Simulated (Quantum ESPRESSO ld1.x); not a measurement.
Values are calculated unless marked as measured or tabulated.
Species: Cm31+. Configuration: [Kr] 4d10 4f14 5s2 5p3. Level of theory: scalar-relativistic Kohn-Sham, LDA (Slater exchange, Perdew-Wang correlation), spin-polarised, spherical densities, point nucleus; open shells are filled with parallel spins first (ld1.x of Quantum ESPRESSO 7.5).

Normalised radial functions P(r) = r R(r), r in bohr:

| r | 4f down | 5s down |
|---|---|---|
| 0.0005228 | 0.0000 | 0.1281 |
| 0.0005942 | 0.0000 | 0.1391 |
| 0.0006807 | 0.0000 | 0.1516 |
| 0.0007737 | 0.0000 | 0.1642 |
| 0.0008793 | 0.0000 | 0.1775 |
| 0.0009994 | 0.0000 | 0.1916 |
| 0.001145 | 0.0000 | 0.2072 |
| 0.001301 | 0.0000 | 0.2225 |
| 0.001479 | 0.0000 | 0.2382 |
| 0.001695 | 0.0000 | 0.2552 |
| 0.001926 | 0.0000 | 0.2712 |
| 0.002189 | 0.0000 | 0.2869 |
| 0.002488 | 0.0000 | 0.3018 |
| 0.00285 | 0.0000 | 0.3163 |
| 0.003239 | 0.0000 | 0.3280 |
| 0.003682 | 0.0000 | 0.3371 |
| 0.004218 | 0.0000 | 0.3428 |
| 0.004794 | 0.0000 | 0.3435 |
| 0.005449 | 0.0001 | 0.3384 |
| 0.006193 | 0.0001 | 0.3263 |
| 0.007095 | 0.0001 | 0.3042 |
| 0.008064 | 0.0002 | 0.2734 |
| 0.009165 | 0.0004 | 0.2318 |
| 0.0105 | 0.0006 | 0.1747 |
| 0.01193 | 0.0010 | 0.1085 |
| 0.01356 | 0.0015 | 0.0305 |
| 0.01542 | 0.0024 | -0.0576 |
| 0.01766 | 0.0038 | -0.1590 |
| 0.02007 | 0.0059 | -0.2569 |
| 0.02281 | 0.0092 | -0.3504 |
| 0.02614 | 0.0145 | -0.4353 |
| 0.02971 | 0.0221 | -0.4905 |
| 0.03376 | 0.0333 | -0.5105 |
| 0.03838 | 0.0498 | -0.4847 |
| 0.04397 | 0.0754 | -0.3982 |
| 0.04997 | 0.1098 | -0.2585 |
| 0.05679 | 0.1578 | -0.0683 |
| 0.06507 | 0.2277 | 0.1704 |
| 0.07395 | 0.3156 | 0.3991 |
| 0.08405 | 0.4289 | 0.5920 |
| 0.09553 | 0.5702 | 0.7050 |
| 0.1094 | 0.7514 | 0.6930 |
| 0.1244 | 0.9478 | 0.5334 |
| 0.1414 | 1.1611 | 0.2364 |
| 0.162 | 1.3911 | -0.1804 |
| 0.1841 | 1.5907 | -0.5834 |
| 0.2092 | 1.7514 | -0.8927 |
| 0.2378 | 1.8510 | -1.0107 |
| 0.2724 | 1.8702 | -0.8587 |
| 0.3096 | 1.7983 | -0.4570 |
| 0.3519 | 1.6426 | 0.1209 |
| 0.4032 | 1.4030 | 0.7844 |
| 0.4582 | 1.1343 | 1.3026 |
| 0.5208 | 0.8550 | 1.5995 |
| 0.5919 | 0.5953 | 1.6279 |
| 0.6782 | 0.3669 | 1.4028 |
| 0.7708 | 0.2090 | 1.0518 |
| 0.876 | 0.1057 | 0.6819 |
| 1.004 | 0.0441 | 0.3634 |
| 1.141 | 0.0164 | 0.1690 |
| 1.296 | 0.0051 | 0.0653 |
| 1.474 | 0.0013 | 0.0205 |
| 1.688 | 0.0002 | 0.0046 |
| 1.919 | 0.0000 | 0.0009 |

4f down: eigenvalue -1327.6 eV, 0 radial nodes, <r> = 0.317 bohr, 90 % of the charge inside 0.484 bohr. 5s down: eigenvalue -1164.5 eV, 4 radial nodes at r = 0.0142, 0.0591, 0.153, 0.343 bohr, <r> = 0.571 bohr, 90 % of the charge inside 0.796 bohr.

The calculation behind this took 1.5 s of wall time on one thread (processor not recorded).
